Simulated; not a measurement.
Reactions of CH₆GeOTe (`OC[Te][GeH3]`).

Gas-phase electronic energies from the program, PBE0-D4/def2-TZVP geometries. CCSD(T)/CBS is the MP2 limit (def2-TZVPP, def2-QZVPP) plus CCSD(T) − MP2 in def2-TZVPP, frozen cores. This one scheme is used for every species. DFT in def2-TZVPP. def2 core potentials past Kr. For Ge, Se, Te outer-core shells are correlated without core-valence functions, which leaves a few kJ/mol of doubt a bond. Scalar relativity is left out up to krypton. One conformer a species, not always the lowest. Close contacts that the SMILES don't draw, and that count in the energies: O···B 1.73 Å in `BC(=O)CO`.

| reaction | CCSD(T)/CBS(def2) (kJ/mol) |
| --- | --- |
| `OC[Te][GeH3]` + `BC=O` → `BC(=O)CO` + `[GeH3][TeH]` | -49 |
| `OC[Te][GeH3]` + `CC=[Se]` → `OC[TeH]` + `C[C]([GeH3])=[Se]` | 75 |
| `OC[Te][GeH3]` + `OCS` → `OC[S][GeH3]` + `OC[TeH]` | ? |
| `OC[Te][GeH3]` + `NBCl` → `OCNBCl` + `[GeH3][TeH]` | 17 |
| `OC[Te][GeH3]` + `C1CO1` → `[GeH3][TeH]` + `OCC1CO1` | -21 |
| `OC[Te][GeH3]` + `N[SiH](O)O` → `O[SiH](O)[NH][GeH3]` + `OC[TeH]` | ? |
| `OC[Te][GeH3]` + trisilane → `[SiH3][SiH2][SiH2][GeH3]` + `OC[TeH]` | 40 |
| `OC[Te][GeH3]` + H₂S → `[SH][GeH3]` + `OC[TeH]` | 23 |
| `OC[Te][GeH3]` + `NC1=C[SiH2]1` → `[GeH3][NH]C1=C[SiH2]1` + `OC[TeH]` | ? |
| `OC[Te][GeH3]` + `S[SiH2]Cl` → `Cl[SiH2][S][GeH3]` + `OC[TeH]` | 17 |

Problem. Fill in the missing values. (Estimate.)

Solution. The program gave: `OC[Te][GeH3]` + `OCS` → `OC[S][GeH3]` + `OC[TeH]`: +15.1 kJ/mol; `OC[Te][GeH3]` + `N[SiH](O)O` → `O[SiH](O)[NH][GeH3]` + `OC[TeH]`: +54.7 kJ/mol; `OC[Te][GeH3]` + `NC1=C[SiH2]1` → `[GeH3][NH]C1=C[SiH2]1` + `OC[TeH]`: +53.4 kJ/mol.

Largest T1 diagnostic: 0.021, for `BC=O`.

Wall-clock times of runs on species here (3 to 14 atoms): PBE0-D4/def2-TZVPP single point (23 runs), 0.25 to 6.5 s each on 2 to 8 threads, plus one NVIDIA H100 GPU for one of the runs; PBE0-D4/def2-TZVP vibrational analysis (19 runs), 2.9 s to 5 min each on 2 to 8 threads, plus one NVIDIA H100 GPU for one of the runs. They ran on various AMD EPYC, Arm Neoverse and Intel Xeon processors (where recorded). Some hosts and some GPUs were shared, so the times are rough. The program was a development build.
